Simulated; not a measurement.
Cartesian coordinates in Å:
```
C -0.6299 -0.6893 1.9948
C -0.4222 -0.2003 0.7765
Si 0.7197 -0.7496 -0.6145
Si 0.1454 1.3194 -1.5109
S -1.2581 1.2440 0.1366
H -0.1020 -1.5770 2.3262
H -1.3208 -0.2351 2.6986
H 0.1698 -1.9065 -1.3714
H 2.1158 -1.0623 -0.2063
H 1.1109 2.4448 -1.3982
H -0.5289 1.4117 -2.8313
```

The species carries charge 0 and has multiplicity 1.

Q: List the r2SCAN/def2-TZVPP orbital energies in eV (the Gaussian-basis code of the program). (An estimate is asked.)

A: The calculation gave: Occupied: -2409.27, -1791.51, -1791.23, -274.05, -273.18, -213.68, -157.75, -157.66, -157.57, -141.94, -141.70, -96.85, -96.77, -96.77, -96.57, -96.54, -96.54, -21.09, -18.46, -14.80, -14.00, -12.26, -11.41, -10.78, -9.77, -8.97, -8.87, -8.09, -7.57, -7.03, -5.78. Lowest empty: -1.59, -1.20, -0.86, -0.01, 0.47, 0.93, 1.35, 1.91.
